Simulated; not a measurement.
Values are calculated unless marked as measured or tabulated.
Numerical settings for neutral neptunium, [Rn] 5f4 6d1 7s2. Level of theory: Dirac Kohn-Sham, LDA (Slater exchange, Perdew-Wang correlation), spin-unpolarised, spherical densities, point nucleus; open shells are shared between the two j in proportion to 2j + 1 (a radial shooting solver on a logarithmic mesh with Libxc functionals). The defaults (mesh step 0.008 in ln r, mesh end at 40 bohr or more with all orbitals vanishing there, Anderson mixing 0.5 over 9 steps, residual threshold near 1e-9 with the energy settled to 1e-9 hartree or 1e-11 of itself, here a cap of 88 iterations) give E = -28864.984 hartree and 6d5/2 at -2.228 eV in 15 iterations. Times are rough (one thread of a shared host). Changes against that run (0 stands for a change within the tolerance of the run):

| setting | iterations | converged | E (mhartree) | e(6d5/2) (meV) | CPU (s) |
|---|---|---|---|---|---|
| mesh step in ln r 0.12 | 4 | no | diverged | - | 0.02 |
| mesh step in ln r 0.012 | 15 | yes | 0 | 0 | 0.18 |
| mesh step in ln r 0.05 | 15 | yes | +0.566 | -0.0154 | 0.06 |
| residual threshold 0.01 | 9 | yes | 0 | +1.91 | 0.2 |
| residual threshold 0.001 | 9 | yes | 0 | +1.91 | 0.2 |
| mixing 1.5 | 15 | yes | 0 | 0 | 0.28 |
| linear mixing, mixing 0.8 | 88 | no | +9.84e+03 | +149 | 2.8 |
| linear mixing, mixing 1 | 88 | no | +1.6e+06 | +2.24e+03 | 6 |
| mixing history 2 | 21 | yes | 0 | 0 | 0.32 |
| iteration cap 5 | 5 | no | +0.0657 | +9.02 | 0.11 |

No run marked as converged misses the energy by more than 1 mhartree. A mesh that ends early acts as a hard wall.

Hardware for the timed runs behind this: one thread of Arm Neoverse V1. The machines were shared with other jobs.
